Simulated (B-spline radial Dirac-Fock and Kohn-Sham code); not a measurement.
Radiative decay of the M4 hole in Bh⁴⁺

System: bohrium as Bh⁴⁺ in the configuration [Rn] 5f14 6d3 (predicted ground configuration).

Input file task.json (cfg lists n, l and occupation; rrms is the nuclear radius in fm):

```json
{"items": [{
  "Z": 107,
  "q": 4,
  "cfg": [[1, 0, 2], [2, 0, 2], [2, 1, 6], [3, 0, 2], [3, 1, 6], [3, 2, 10], [4, 0, 2], [4, 1, 6], [4, 2, 10], [4, 3, 14], [5, 0, 2], [5, 1, 6], [5, 2, 10], [5, 3, 14], [6, 0, 2], [6, 1, 6], [6, 2, 3]],
  "A": 270,
  "rrms": 5.9733,
  "do": ["binding", "quiet", "decay"],
  "holes": ["K", "L1", "L2", "L3", "M1", "M2", "M3", "M4", "M5", "N1", "N2", "N3", "N4", "N5", "N6", "N7"]
}]}
```

Launch: `python xray_run.py task.json out`

These are calculated numbers from an atomic code on a B-spline grid; the model is one-electron (LDA, Dirac) transition rates at Dirac-Fock energies.

| line | multipole | energy (eV) | width (meV) | share (%) |
| --- | --- | --- | --- | --- |
| M4-N2 | E1 | 3486.0 | 19.8 | 4.00 |
| M4-N3 | E1 | 4048.0 | 1.36 | 0.274 |
| M4-N6 | E1 | 4967.9 | 408 | 82.2 |
| M4-O2 | E1 | 5262.4 | 5.07 | 1.02 |
| M4-O3 | E1 | 5414.2 | 0.355 | 0.0715 |
| M4-P2 | E1 | 5728.1 | 1.00 | 0.202 |
| M4-O6 | E1 | 5756.2 | 60.3 | 12.1 |

The listed lines hold 99.9 % of the radiative rate. The radiative width is 0.496 eV in the length form and 0.500 eV in the velocity form; the two differ because the transition energies are not eigenvalue differences of the potential that gave the orbitals.
